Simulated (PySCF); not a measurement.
Isomers of C2H10Si2. Gas-phase values, no solvent. One relaxed conformer stands for each flexible species; it need not be the lowest. Strings in code marks are SMILES.

The T1 excitation (TDA) from two functionals at the same geometries (TPSSh-D3(BJ)/def2-TZVP), both in PySCF: PBE-D3(BJ)/def2-TZVP and TPSSh-D3(BJ)/def2-TZVP. Excitations are Tamm–Dancoff values on a coarser integration grid. The basis has no diffuse functions, so Rydberg states are missing or too high.

```
species                                      PBE-D3(BJ)/def2-TZVP (eV)
-------------------------------------------  -------------------------
`[SiH2](C)[SiH2]C` (C–Si–Si–C torsion 180°)                       5.48
`C[SiH]([SiH3])C`                                                 5.78
`CC[SiH2][SiH3]` (C–C–Si–Si torsion 60°)                          5.74
`C[SiH2]C[SiH3]` (C–Si–C–Si torsion 59°)                          6.85
```

Task: What does TPSSh-D3(BJ)/def2-TZVP give for each?

Result: 
- `[SiH2](C)[SiH2]C` (C–Si–Si–C torsion 180°): 5.81
- `C[SiH]([SiH3])C`: 6.06
- `CC[SiH2][SiH3]` (C–C–Si–Si torsion 60°): 6.03
- `C[SiH2]C[SiH3]` (C–Si–C–Si torsion 59°): 7.39
Over these rows, drawn at random from the members with no instability flagged (it was tested for open shells, ions and some series alone), PBE minus TPSSh-D3(BJ): mean -0.36 eV, from -0.53 eV to -0.27 eV.
